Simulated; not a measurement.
The numbers below are computed, except where a source is named.
Charge is removed step by step from the 4p down level of Ds, starting from [Ar] 3d10 4s2 4p(up 3, down 3) 4d10 4f14 5s2 5p6 5d10 5f14 6s2 6p6 6d9 7s1. Code: a radial shooting solver on a logarithmic mesh with Libxc functionals. Model: scalar-relativistic Kohn-Sham, BLYP, spin-polarised, spherical densities, point nucleus; open shells are filled with parallel spins first (spin-orbit coupling, left out, can overturn this in heavy ions).

| removed (e) | E - E(0) (eV) | eigenvalue (eV) | E minus straight line (eV) |
|---|---|---|---|
| 0 | 0.000 | -2007.9 | 0.000 |
| 0.125 | 250.65 | -2013.2 | -2.342 |
| 0.25 | 501.95 | -2018.5 | -4.026 |
| 0.375 | 753.92 | -2023.8 | -5.046 |
| 0.5 | 1006.6 | -2029.2 | -5.396 |
| 0.625 | 1259.9 | -2034.6 | -5.071 |
| 0.75 | 1513.9 | -2040.1 | -4.066 |
| 0.875 | 1768.5 | -2045.6 | -2.378 |
| 1 | 2023.9 | -2051.1 | 0.000 |

Removing the whole electron costs 2023.9 eV by Delta-SCF, against 2007.9 eV from minus the eigenvalue at the starting occupation. Slater's transition state (half an electron removed) gives 2029.2 eV. Integrating minus the eigenvalue over the occupation (Janak's theorem) gives 2029.3 eV. In this scalar-relativistic scheme the density is built from large components alone, so the theorem holds only approximately. The mean slope of the eigenvalue, de/dn, is 43.2 eV per electron.

Cost: 9 timed runs behind this needed 0.39 to 0.41 s of wall time each (median 0.39 s), on one thread (processor not recorded).
